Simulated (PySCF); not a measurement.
**Gas-phase XPS of (H2Ga-mu-SeMe)2, computed**

Compound: (H2Ga-mu-SeMe)2, C2H10Ga2Se2.
Bonds: Ga1–Se4, Ga1–Se9, Se4–C5, Se4–Ga6, Ga6–Se9, Se9–C10. Hydrogens: H2, H3 on Ga1; H11, H12, H13 on C5; H7, H8 on Ga6; H14, H15, H16 on C10.

Level of theory: delta-SCF UKS SCAN, pcX-2 on the ionised atom, pcseg-1 elsewhere, spin-free X2C in PySCF 2.14.0. Vertical ΔSCF values, vacuum level as zero.

What binding energy does each computed site have?

| atom(s) | environment | level | binding energy (eV) | count |
| --- | --- | --- | --- | --- |
| C5/C10 | carbon bonded to Se and 3 H | C 1s | 291.05 | 2 |

Give the binding energy of C 1s of C5/C10 in hartree and in kJ/mol.

291.05 eV = 10.6959 Eh = 28082 kJ/mol.

The first atom of each set that the bonding makes equivalent was ionised and stands for the set. No level of gallium or selenium is listed. Isolated species at its PBE0-D3(BJ)/def2-SVP geometry (one conformer only).

Time and hardware: the PySCF run behind this (16 atoms in its input) took 26 s (wall time) on one thread of Intel Xeon at 2.7 GHz, with a peak memory of 0.53 GiB. The host was shared with other jobs.
